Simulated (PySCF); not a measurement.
C2H5O2 (SMILES C[OH+]C=O), charge +1, singlet, geometry from GFN2-xTB; PBE0/6-31G* (PySCF).

A correct input:

The PySCF input:
```python
from pyscf import gto, scf, dft

mol = gto.M(
    atom='''
C    -1.43655406   -0.57085730   -0.77556706
O    -0.33559894   -0.48013315    0.17221576
C     0.82559695    0.40137494   -0.06941166
O     1.38634898    0.83593111    0.84500098
H    -1.01888708   -0.69114435   -1.77452457
H    -2.01571902   -1.45930477   -0.52486677
H    -2.06771214    0.31761023   -0.73548935
H    -0.62989531   -0.45704468    1.11461650
H     0.99195601    0.46039404   -1.14759737
''',
    basis='6-31g*',
    charge=1,
    verbose=4,
)

mf = dft.RKS(mol)
mf.xc = 'pbe0'
mf.kernel()
```

It converges to -229.07311 Eh.

Edit:
```diff
 mf = dft.RKS(mol)
-mf.xc = 'pbe0'
+mf0 = mf
+mf = mf0.density_fit(auxbasis='def2-universal-jkfit')
+mf0.xc = 'pbe0'
 mf.kernel()
```

Q: What happens when this is run?

A: xc was set on the first object after density_fit() had made a second one. The run ends without an error, but with the wrong result: -227.51142 Eh against -229.07311 Eh for the correct input (980.0 kcal/mol). Signs: functional in use LDA,VWN in place of pbe0.

Edit:
```diff
 mf.xc = 'pbe0'
+mf.max_cycles = 200
+mf.conv_tol = 1e-2
 mf.kernel()
```

Q: What happens when this is run?

A: mf.max_cycles is no attribute (max_cycle is), and conv_tol is loose. The run ends without an error, but with the wrong result: -229.06838 Eh against -229.07311 Eh for the correct input (2.97 kcal/mol).

Edit:
```diff
-H     0.99195601    0.46039404   -1.14759737
+H     0,99195601    0.46039404   -1.14759737
 ''',
```

Q: What happens when this is run?

A: A coordinate of atom 9 has a decimal comma. The run doesn't converge: `SCF not converged.`.

Edit:
```diff
 mf = dft.RKS(mol)
-mf.xc = 'pbe0'
+mf.xc = 'pbbe0'
 mf.kernel()
```

Q: What does the program do after this edit?

A: The functional is misspelt as pbbe0. The program stops before any SCF cycle: `KeyError: "LibXCFunctional: name 'PBBE0' not found."`.
